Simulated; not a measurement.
H3AlClSi, SMILES `[SiH3][Al-][Cl]` (charge -1, multiplicity 1).

Cartesian coordinates (Å):
```xyz
6

Si    -0.6585    -0.0129     0.1399
Al     1.7564    -0.5853     1.0080
Cl     2.7305     0.1951    -0.8985
H     -1.8152    -0.3359     1.0658
H     -0.9248     1.4426    -0.1790
H     -1.0885    -0.7036    -1.1363
```
Charge -1, spin multiplicity 1.

Question: Give the natural occupations of the active orbitals, the CASSCF energy and the corrected energy for frozen-core SC-NEVPT2@CASSCF(6e,6o)/aug-cc-pVTZ // PBE0-D3(BJ)/def2-TZVPD.

Answer: 
The natural occupations is 1.98, 1.98, 1.89, 0.11, 0.02, 0.02, the CASSCF energy is -992.2578 Ha and the corrected energy is -992.6139 Ha.
